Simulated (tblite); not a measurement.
C4H10BGeN.
Numbering: `[BH2:1][N:2]([CH3:3])[GeH2:4][C:5]#[C:6][CH3:7]` (hydrogens: H8, H9 on B1; H10, H11, H12 on C3; H13, H14 on Ge4; H15, H16, H17 on C7)

Structure used (GFN2-xTB), in Å, numbered top down from 1:
```
atom  x, y, z in Å
B1    -2.873    0.242    0.765
N2    -1.605    0.659    0.390
C3    -1.338    1.260   -0.906
Ge4   -0.087    0.522    1.441
C5     1.246   -0.415    0.466
C6     2.081   -1.005   -0.174
C7     3.093   -1.711   -0.928
H8    -3.012   -0.245    1.823
H9    -3.779    0.388    0.032
H10   -0.709    0.599   -1.511
H11   -0.805    2.209   -0.785
H12   -2.268    1.445   -1.439
H13   -0.434   -0.181    2.715
H14    0.423    1.925    1.684
H15    4.062   -1.235   -0.785
H16    3.153   -2.746   -0.591
H17    2.845   -1.698   -1.989
```

Computed values, GFN2-xTB/tblite, gas phase, harmonic and unscaled. This tight-binding method is rough: wavenumbers can miss measured ones by several per cent, in bad cases by 10 to 20. Modes of hydrogen on boron and germanium can be 10 to 20 % off. One conformer, not necessarily the lowest. The optimisation stopped once no atom felt more than 0.01 eV/Å.

Lowest wavenumbers of the output (negative numbers stand for imaginary wavenumbers):
```
mode    cm-1
  1     -25.1
  2      39.1
  3      56.6
  4     113.1
  5     140.0
  6     189.0
  7     247.2
  8     293.9
  9     310.2
 10     319.1
```

Question: Is this structure a minimum?

Answer: Not by this Hessian. 1 mode is imaginary beyond 20i (25i cm⁻¹), so at this level the point lies at or near a first-order saddle. The curvature is small, so loose convergence or finite differences may be the whole cause.

Question: Which atoms move in the imaginary mode?

Answer: 25i: H15 (methyl hydrogen) 33 %, H16 (methyl hydrogen) 33 %, H17 (methyl hydrogen) 32 %. These are shares of the mass-weighted motion.

Question: What is the remedy?

Answer: Step along that mode in both directions, optimise again with tighter thresholds and repeat the frequencies. The zero-point energy of this point (78.2 kcal/mol) counts the 44 real modes alone, and thermal corrections from it aren't those of a minimum.

The GFN2-xTB harmonic vibrations run behind this (17 atoms in its input) took 0.77 s of wall time on one thread of Intel Xeon at 2.7 GHz, with a peak memory of 0.18 GiB. The host was shared, so the time is rough.
